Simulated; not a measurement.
Born–Oppenheimer molecular dynamics of BH$_{7}$O$_{2}$Si (11 atoms, charge 0, multiplicity 1). It starts at the highest image of a converged band. Of that band: The profile has 2 maxima (images 4, 6) with wells between them (image 5): this band takes more than one step, which may be the mechanism or a detour left from its start path. Neighbouring images differ by up to 2.6 eV, so the band resolves the path poorly. A vibrational analysis at the climbing image gives one clearly imaginary mode, 1363i cm⁻¹: a first-order saddle point.

All numbers below come from an electronic-structure code, RKS B3LYP-D4/6-31G*.

```
ensemble                      : NVE (velocity Verlet)
time step                     : 0.5 fs
steps asked                   : 200
starting velocities drawn for : 100 K
seed                          : 9996
```

First frame:

```xyz
11
Properties=species:S:1:pos:R:3
B -0.267 0.149 0.162
O 0.295 -0.661 1.439
H -0.453 -1.055 1.923
O 0.456 -0.051 -0.994
H 1.411 -0.091 -0.842
H -1.458 0.105 0.089
Si 0.211 2.311 0.848
H -0.130 2.956 2.156
H 1.630 2.665 0.539
H -0.650 2.958 -0.179
H 0.279 0.517 1.561
```

Question: How far do the bonds stretch over the last three quarters of this one trajectory? (Pairs bonded in most of those frames.)

Answer: 
```json
{"bond": "B1–O4", "mean (Å)": "1.374", "spread (Å)": "0.035", "shortest": "1.31", "longest": "1.44"}
{"bond": "B1–H6", "mean (Å)": "1.204", "spread (Å)": "0.011", "shortest": "1.19", "longest": "1.23"}
{"bond": "B1–Si7", "mean (Å)": "2.076", "spread (Å)": "0.103", "shortest": "1.92", "longest": "2.25"}
{"bond": "O2–H3", "mean (Å)": "0.971", "spread (Å)": "0.014", "shortest": "0.94", "longest": "0.99"}
{"bond": "O2–H11", "mean (Å)": "0.972", "spread (Å)": "0.014", "shortest": "0.95", "longest": "1.00"}
{"bond": "O4–H5", "mean (Å)": "0.971", "spread (Å)": "0.004", "shortest": "0.96", "longest": "0.98"}
{"bond": "Si7–H8", "mean (Å)": "1.497", "spread (Å)": "0.021", "shortest": "1.46", "longest": "1.53"}
{"bond": "Si7–H9", "mean (Å)": "1.502", "spread (Å)": "0.011", "shortest": "1.48", "longest": "1.52"}
{"bond": "Si7–H10", "mean (Å)": "1.498", "spread (Å)": "0.008", "shortest": "1.48", "longest": "1.51"}
```

Mean temperature of the second half: 631 K. The conserved energy stayed within 0.037 meV per atom of its start (net change 0.029 meV per atom), so the integration is sound. The kinetic energy rose, since the run started high on the potential surface and went downhill. It ends in pieces (BH5OSi + H2O), so much of that is their flight and rotation, not heat. A run of 0.1 ps of so small a system gives no equilibrium averages. The orbitals stay closed-shell, which can raise the energy where a bond breaks towards radicals; this wasn't checked here.

The run took 5.1 min on 2 threads of Arm Neoverse V2, with other jobs on the host, peak memory 0.15 GiB.
